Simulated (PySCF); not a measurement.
**Telling isomers of C3H12N2OSi apart by NMR**

Computational details: coordinates at the GFN2-xTB level, GIAO PBE0/pcSseg-1 shieldings, in PySCF (rapidly exchanging positions averaged, no solvent, a single conformation, relativity neglected).

Chemical shifts δ = σref − σ; 1H and 13C against TMS, all at this level. Where no couplings were computed, multiplicities follow the n + 1 count of equivalent neighbours, and m marks all less simple cases (inequivalent or close neighbours, rings, F or P nearby). Shifts are as computed. Against solution values, carbons near 30 ppm lie about +3 ppm off and those near 130 ppm about +5 ppm. Of 1211 compounds with measured shifts, 218 miss one by over three times the rms of a fit or turn the order of signals round; such compounds aren't used in these exercises. OH and NH positions are gas-phase values without hydrogen bonding to other molecules.

(1) Tabulate the signals of `CC[Si](N)(N)OC`, `CN[Si@@H](O)N(C)C`, `CO[Si@H](N)N(C)C` and their relative energies.

(2) What is the quickest way to tell CN[Si@@H](O)N(C)C from CO[Si@H](N)N(C)C?

(3) What is the quickest way to tell CC[Si](N)(N)OC from CO[Si@H](N)N(C)C?

(4) What is the quickest way to tell CC[Si](N)(N)OC from CN[Si@@H](O)N(C)C?

Answers

(1) 
```json
{"SMILES": "CC[Si](N)(N)OC", "carbon types": "1×CH2 2×CH3", "δC": "53.1, 9.0, 7.6", "δH": "3.82 (s, 3H), 0.97 (t, 3H), 0.55 (q, 2H), 0.39 (br s, 4H)", "E rel. (kcal/mol)": "0.0"}
{"SMILES": "CN[Si@@H](O)N(C)C", "carbon types": "3×CH3", "δC": "38.5, 29.3", "δH": "4.66 (s, 1H), 2.81 (s, 3H), 2.50 (s, 6H), 1.05 (br s, 1H), 0.39 (br s, 1H)", "E rel. (kcal/mol)": "20.4"}
{"SMILES": "CO[Si@H](N)N(C)C", "carbon types": "3×CH3", "δC": "50.4, 38.0", "δH": "5.16 (s, 1H), 3.79 (s, 3H), 2.52 (s, 6H), 0.61 (br s, 2H)", "E rel. (kcal/mol)": "26.5"}
```

Energies are electronic energies at PBE0/pcSseg-1 on these geometries, without zero-point or thermal terms, each for the one conformer computed, which needn't be the lowest.

(2) Both give the same number of carbon signals, with the same numbers of each carbon type, so the positions decide. The first has a methyl carbon bonded to N (CH3) at 29.3 ppm, the second a methyl carbon bonded to O (CH3) at 50.4 ppm. Their most deshielded carbons lie at 38.5 and 50.4 ppm. In the proton spectra the most deshielded non-exchanging signals are 4.66 (s, 1H) and 5.16 (s, 1H).

(3) Count the carbon signals: 3 against 2. The first has an sp3 CH2 bonded to Si at 7.6 ppm, the second a methyl carbon bonded to N (CH3) at 38.0 ppm. Their most deshielded carbons lie at 53.1 and 50.4 ppm. In the proton spectra the most deshielded non-exchanging signals are 3.82 (s, 3H) and 5.16 (s, 1H).

(4) Count the carbon signals: 3 against 2. The first has an sp3 CH2 bonded to Si at 7.6 ppm, the second a methyl carbon bonded to N (CH3) at 29.3 ppm. Their most deshielded carbons lie at 53.1 and 38.5 ppm. In the proton spectra the most deshielded non-exchanging signals are 3.82 (s, 3H) and 4.66 (s, 1H).

Run times: 3 timed runs behind this (PBE0/pcSseg-1 NMR shielding; inputs of 19 atoms) needed 30 to 43 s of wall time each, on one thread of Arm Neoverse V1 or Arm Neoverse V2. The hosts were shared with other jobs.
